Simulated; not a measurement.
Consider the cleavage of the B–Si bond: `B[SiH2]C#N` + `[BH2][AlH][OH]` → `B[O][AlH][BH2]` + `N#C[SiH3]`.

Computed with an electronic-structure code on PBE0-D4/def2-TZVP structures; ΔE is electronic, products minus reactants. CCSD(T)/CBS adds triple-zeta CCSD(T) − MP2 to the extrapolated MP2 energy (def2 sets, frozen cores). This one scheme is used for every species. DFT in def2-TZVPP. One conformer a species, not always the lowest.

| level | ΔE (kcal/mol) |
| --- | --- |
| PBE-D4 | -36.9 |
| PBE0 | -37.5 |
| HF/def2-TZVPP | -42.0 |
| CCSD(T)/def2-TZVPP | -38.8 |

Question: What does CCSD(T)/CBS give? (Best estimate.)

Answer: the program gave: -38.3 kcal/mol. The listed levels differ from it by 1.4, 0.8, -3.7, -0.5 kcal/mol.

Largest T1 diagnostic among the species: 0.014.

From BLYP to BHLYP (50 % exact exchange), in def2-TZVPP and without D4, ΔE moves by −1.2 kcal/mol. In def2-TZVPP, CCSD(T) changes the Hartree–Fock value by +3.2 kcal/mol (the triples alone add +0.1 kcal/mol) and MP2 changes it by +2.0 kcal/mol.

CCSD(T)/CBS has its own doubt, a few kJ/mol and more with outer-core shells, so smaller differences from it don't rank the levels.

Wall-clock times of runs on species here (6 to 9 atoms): PBE-D4/def2-TZVPP single point (4 runs), 0.7 to 3.9 s each; PBE0-D4/def2-TZVP vibrational analysis (4 runs), 17 s to 2.3 min each. They ran on 2 to 4 threads of various Arm Neoverse processors. The hosts were shared, so the times are rough. The program was a development build.
